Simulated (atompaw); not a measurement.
**Building the PAW (atompaw) potential for berkelium (PBE, scalar-relativistic).**

Bk, PAW, made with atompaw 4.2.0.5 (PBE, scalar-relativistic). Core [Rn], reference 5f9 6d0 7s1 7p0 (charge +1). Waves: 7s (bound): rc 2.50 bohr; 7s channel at 1.05 Ry: rc 3.00 bohr; 7p (bound, empty): rc 3.00 bohr; 7p channel at 2.2 Ry: rc 3.00 bohr; 6d (bound, empty): rc 3.00 bohr; 6d channel at 1.2 Ry: rc 3.00 bohr; 5f (bound): rc 1.70 bohr; 5f channel at -0.4 Ry: rc 1.70 bohr. Local part: bessel scheme, radius 2.55 bohr. Core correction: smooth core density matched at 2.75 bohr. Augmentation charge: besselshape compensation charge, radius 2.80 bohr; PAW radius 3.00 bohr; waves and projectors: custom polynom vanderbiltortho.

All-electron outer shells of the reference configuration (PBE, scalar-relativistic, ld1.x):

```
shell  level (eV)  outermost node (bohr)  outermost maximum (bohr)
   6s      -61.02                   0.70                      1.21
   6p      -30.29                   0.80                      1.47
   5f      -10.09                   0.39                      0.89
   7s       -9.25                   1.59                      3.16
   6d       -6.54                   0.96                      2.28
   7p       -5.11                   2.05                      4.43
```

Question: Estimate the cutoffs (Ry, on a coarse ladder) from which the occupation-weighted sum of valence levels, in a spherical-Bessel basis at the reference potential, stays within 10 and 1 mRy of its value at 400 Ry.

Answer: 70 Ry and 110 Ry.

Question: Does the potential have ghost states?

Answer: Ghost states, extra bound levels that the all-electron valence spectrum of the same l lacks: s at -25.1 eV, p at -4.2 eV. A true bound ghost makes a file unfit for plane-wave use. The logarithmic derivative shows an extra or strongly shifted pseudo pole above the reference energy (p near -0.30 Ry).

Question: Is the overlap operator S = 1 + Σ q|β⟩⟨β| positive definite (Bessel basis up to 400 Ry)?

Answer: Barely: its lowest eigenvalue is 0.026 (s channel).

Question: Which valence shell sets the plane-wave cutoff?

Answer: 5f: its level needs 70 Ry to come within 1 mRy, against 10 Ry for 7s.

Timing: the atompaw run behind this took 7.2 s of wall time on one thread (processor not recorded).
